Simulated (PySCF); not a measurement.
Lowest triplet excitation (TDA) (eV) of eight silicon and germanium compounds: TDA-PBE beside TDA-LC-ωPBE, computed with PySCF for isolated molecules in the bases named; differences from unrounded values. The eight are the first of their class met in an unordered collection, after screening for sound electronic states; none was chosen by its value. Each molecule has one DFT geometry for both levels.

```tsv
molecule	basis	TDA-LC-ωPBE	TDA-PBE	difference
C3H5FSi, SMILES FC=C=C[SiH3]	def2-SVPD	4.13	3.73	-0.40
Si(All)(Cl)2(F) (C3H5Cl2FSi), SMILES C=CC[Si](Cl)(Cl)F	def2-SVPD	4.06	4.25	0.19
3-silylpropylsilane (C3H12Si2), SMILES [SiH3]CCC[SiH3]	def2-SVPD	8.05	6.59	-1.46
1,3-disilylpropan-2-ylsilane (C3H14Si3), SMILES [SiH3]CC([SiH3])C[SiH3]	def2-SVPD	7.36	5.90	-1.46
C2H12N2Si2, SMILES NC[Si@H](N[SiH3])C	def2-SVPD	6.37	4.65	-1.72
CH7ClN2Si, SMILES [Si@H](CN)(N)Cl	def2-SVPD	6.20	4.85	-1.35
Si(OH)3(NH2) (H5NO3Si), SMILES O[Si](O)(O)N	def2-SVPD	7.06	5.48	-1.58
C2H4ClFOSi, SMILES CC([Si@H](Cl)F)=O	def2-SVPD	2.77	2.62	-0.15
```

TDA-PBE lies below TDA-LC-ωPBE in 7 and above it in 1 of the eight; the mean signed difference is -0.99 and the largest -1.72 eV.
